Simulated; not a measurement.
Li2+, 1 electrons, occupied as 2p1 (not the ground configuration).

Method: scalar-relativistic Kohn-Sham, r2SCAN, spin-polarised, spherical densities, finite nucleus; open shells are filled with parallel spins first; meta-GGA in the generalised Kohn-Sham scheme; Fermi nuclear charge, rms radius 2.444 fm; computed with a radial shooting solver on a logarithmic mesh with Libxc functionals.

Energy parts (Ry):
total: -2.18155
kinetic: 2.15939
electron-nucleus: -4.40852
Hartree: 0.53475
exchange-correlation: -0.46718

Orbitals (lengths in bohr, moments of r in powers of bohr):
| orbital | occ. | eigenvalue (Ry) | <r^2> |
|---|---|---|---|
| 2p up | 1 | -1.82450 | 3.455 |

The highest occupied level is 2p up at -24.824 eV. The density falls to 0.001 e/bohr^3 at r = 2.98 bohr.

The run behind this needed 0.04 s of wall time on one thread (processor not recorded).
